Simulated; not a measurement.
Kinetic energies: the exact non-interacting value of the Kohn-Sham orbitals and orbital-free approximations, as 100 (|E| - |E exact|)/|E exact|, negative where the magnitude is too small. Species: Nd13+ [Kr] 4d10 5s1; Yb+ [Xe] 4f14 6s1; Pu14+ [Hg]; Cr20+ [He] 2s2. Method: non-relativistic Kohn-Sham, r2SCAN, spin-polarised, spherical densities, point nucleus; meta-GGA in the generalised Kohn-Sham scheme; computed with a radial shooting solver on a logarithmic mesh with Libxc functionals. Every spin shell is full or empty, so the densities are truly spherical. Functionals are evaluated on that one density, not self-consistently.

functional         Nd13+      Yb+    Pu14+    Cr20+
exact (hartree)  9236.93  13391.8  26957.1  683.009
Thomas-Fermi       -5.08    -4.88    -4.37   -11.11
von Weizsacker    -60.54   -62.90   -66.36   -13.08
TF + vW/9          -0.70    -0.76    -0.63    -1.46
revAPBEK           +0.24    +0.14    +0.20    -0.62
Perdew 92          -0.69    -0.75    -0.62    -1.44
Thakkar            -0.66    -0.80    -0.79    -1.24
Pearson            -0.92    -0.93    -0.77    -5.38
LKT               +18.06   +16.72   +15.07   +48.35
PG1               +14.16   +13.04   +11.73   +41.29

Run times: 4 timed runs behind this took 0.12 to 0.44 s of wall time each, on one thread (processor not recorded).
